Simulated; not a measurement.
The bohrium ion Bh3+, configuration [Rn] 5f14 6d4.

All-electron calculation, non-relativistic Kohn-Sham, LDA (Slater exchange, Perdew-Wang correlation), spin-unpolarised, spherical densities, point nucleus; relativity is left out, which matters for an element this heavy. Program: a radial shooting solver on a logarithmic mesh with Libxc functionals.

Energy parts (Ry):
total: -73451.0517
kinetic: 73433.9409
electron-nucleus: -174043.5254
Hartree: 28248.8960
exchange-correlation: -1090.3632

Orbitals (lengths in bohr, moments of r in powers of bohr; r(max) is where P^2 peaks):
orbital  occ.  eigenvalue (Ry)   <1/r>    r(max)      <r>
1s          2        -10100.72   106.4  0.009383  0.01412
2s          2        -1808.331   25.39   0.05056  0.05877
2p          6        -1758.836   25.45   0.03904  0.04947
3s          2        -480.5603   10.13    0.1354   0.1447
3p          6        -455.4305   10.11    0.1264   0.1367
3d         10        -408.3037   10.08   0.09785   0.1177
4s          2        -132.8314   4.728    0.2897   0.3008
4p          6        -120.5983   4.663    0.2852   0.2980
4d         10        -97.57803   4.536    0.2710   0.2896
4f         14        -65.18185   4.349    0.2232   0.2687
5s          2        -32.16531   2.304    0.5723   0.5955
5p          6        -26.95461   2.219    0.5827   0.6121
5d         10        -17.54923   2.034    0.6061   0.6540
6s          2         -6.39630   1.004     1.188    1.292
5f         14         -5.83928   1.649    0.6644   0.7870
6p          6         -4.79978  0.9083     1.276    1.417
6d          4         -2.39567  0.6841     1.571    1.852

The highest occupied level is 6d at -32.595 eV. Virial ratio -V/T = 2.00023.

The run behind this took 0.18 s (wall time) on one thread (processor not recorded).
